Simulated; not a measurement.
The same substitution along the group B, Al, Ga, In.

Gas-phase electronic energies from the program, PBE0-D4/def2-TZVP geometries. CCSD(T)/CBS is the MP2 limit (def2-TZVPP, def2-QZVPP) plus CCSD(T) − MP2 in def2-TZVPP, frozen cores. This one scheme is used for every species. Elements past krypton have def2 core potentials. For Ga, In outer-core shells are correlated without core-valence functions, which leaves a few kJ/mol of doubt a bond. Scalar relativity is left out up to krypton. One conformer a species, not always the lowest.

```tsv
reaction	CCSD(T)/CBS(def2) (kcal/mol)
`C=CB(Cl)Cl` + `N[SiH2]S` → `C=CS[SiH2]N` + `ClBCl`	?
`C=[CH][Al]([Cl])[Cl]` + `N[SiH2]S` → `C=CS[SiH2]N` + `[Cl][AlH][Cl]`	12.0
`C=[CH][Ga]([Cl])[Cl]` + `N[SiH2]S` → `C=CS[SiH2]N` + `[Cl][GaH][Cl]`	10.8
`C=[CH][In]([Cl])[Cl]` + `N[SiH2]S` → `C=CS[SiH2]N` + `[Cl][InH][Cl]`	7.5
```

(1) Fill in the missing values. (Estimate.)

Largest T1 diagnostic: 0.013, for `[Cl][InH][Cl]`.

## Answers

(1) The program gave: `C=CB(Cl)Cl` + `N[SiH2]S` → `C=CS[SiH2]N` + `ClBCl`: +14.8 kcal/mol.

Wall-clock times of runs on species here (4 to 12 atoms): PBE0-D4/def2-TZVPP single point (10 runs), 0.9 to 6.5 s each; PBE0-D4/def2-TZVP vibrational analysis (8 runs), 11 s to 4.3 min each. They ran on 2 to 4 threads of various AMD EPYC and Arm Neoverse processors (where recorded). Some hosts were shared, and the program was a development build.
